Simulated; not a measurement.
Question: Coulomb parameter of the 3d shell of neutral chromium in the model configuration [Ar] 3d3 4s1 4p2, as a second difference U = [E(n + 0.25) + E(n - 0.25) - 2 E(n)] / (0.25)^2 with all orbitals relaxed. "Bare": the charge of the atom changes with n. "Screened": the 4p shell takes up the change at fixed total charge, which measures U(3d,3d) + U(4p,4p) - 2 U(3d,4p). All-electron calculation, Dirac Kohn-Sham, PBE, spin-unpolarised, spherical densities, finite nucleus; open shells are shared between the two j in proportion to 2j + 1; Fermi nuclear charge, rms radius 3.6452 fm. Program: a radial shooting solver on a logarithmic mesh with Libxc functionals. Estimate both.

Answer: U(bare) = 12.219 eV, U(screened by 4p) = 5.107 eV, against the Slater integral F0(3d,3d) = 21.631 eV with frozen orbitals. The step up makes a negative ion, whose loosely bound charge lowers the bare value.

Time and hardware: 5 timed runs behind this took 0.13 s of wall time each, on one thread of Arm Neoverse N1. The hosts were shared with other jobs.
